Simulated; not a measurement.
Several starts with the same atoms were relaxed. [TiI4]+. Multiplicity 2 throughout.

Atoms are numbered as in this geometry, which each start damages in one way:

```xyz
5

Ti     0.0000     0.0001     0.0000
I      2.0821    -0.6021    -1.5105
I      0.8071     0.4431     2.4762
I     -1.1752     2.1692    -0.9445
I     -1.7140    -2.0102    -0.0211
```
Charge +1, spin multiplicity 2.

Level of theory: PBE/def2-TZVP with def2 ECPs, unrestricted as run.

```json
[
 {"": "A", "start": "all coordinates scaled by 0.88", "first stationary point": "minimum", "final structure": "same bonds", "point group": "D2d", "ΔE (kcal/mol)": "0.0"},
 {"": "B", "start": "bond Ti1-I2 stretched by 0.9 A", "first stationary point": "minimum", "final structure": "same bonds", "point group": "D2d", "ΔE (kcal/mol)": "0.0"},
 {"": "C", "start": "all coordinates scaled by 1.25", "first stationary point": "minimum", "final structure": "same bonds", "point group": "D2d", "ΔE (kcal/mol)": "0.0"},
 {"": "D", "start": "every atom displaced at random, sigma 0.20 A", "first stationary point": "minimum", "final structure": "same bonds", "point group": "D2d", "ΔE (kcal/mol)": "0.0"},
 {"": "E", "start": "every atom displaced at random, sigma 0.10 A", "first stationary point": "minimum", "final structure": "same bonds", "point group": "D2d", "ΔE (kcal/mol)": "0.0"}
]
```

ΔE is the electronic energy of the final structure above the lowest one found. Bonds are judged by distance (1.2 times the sum of covalent radii, 1.32 for bridging hydrogen, 1.5 where pieces are held stiffly; atoms across a flat four-ring of two O, N, S or halogen bridges, and doubly bridged s-block atoms, are not joined). An optimiser finds the nearest stationary point, so a lower structure may exist.
Spin–orbit coupling is left out, which matters for heavy atoms. The multiplicity was held at 2; other spin states were not compared, and one may lie lower.
